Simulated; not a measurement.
Task: These are the eigenvalues of the occupied orbitals of an atom or ion with whole-number occupations (eV). Method: Dirac Kohn-Sham, BLYP, spin-unpolarised, spherical densities, finite nucleus; Fermi nuclear charge, rms radius of each element as measured or else 0.836 A^(1/3) + 0.57 fm; computed with a radial shooting solver on a logarithmic mesh with Libxc functionals.

orbital  eigenvalue
1s1/2     -113115.1
2s1/2     -21426.21
2p1/2     -20691.54
2p3/2     -17064.99
3s1/2     -5734.450
3p1/2     -5396.353
3p3/2     -4562.159
3d3/2     -4017.620
3d5/2     -3847.141
4s1/2     -1787.509
4p1/2     -1634.651
4p3/2     -1416.606
4d3/2     -1170.433
4d5/2     -1129.916
4f5/2     -806.6123
4f7/2     -796.0025
5s1/2     -720.4612
5p1/2     -658.5934
5p3/2     -599.6221
5d3/2     -503.6934

Which element is it, and in what charge state? The configuration may be excited. Open shells, if any, fill j = l - 1/2 first.

Result: Z = 91, protactinium, charge +21: Pa21+ in [Xe] 4f14 5d2. The list shows which subshells hold electrons but not how many an open one holds; the 1s level, -4156.9 hartree, gives Z - s = 91.2 by -(Z - s)^2/2, which with screening and relativity narrows Z to a few neighbours, and the depths of the outer levels then fix element, charge and occupations together.

Run time: the run behind this took 0.17 s on one thread (processor not recorded).
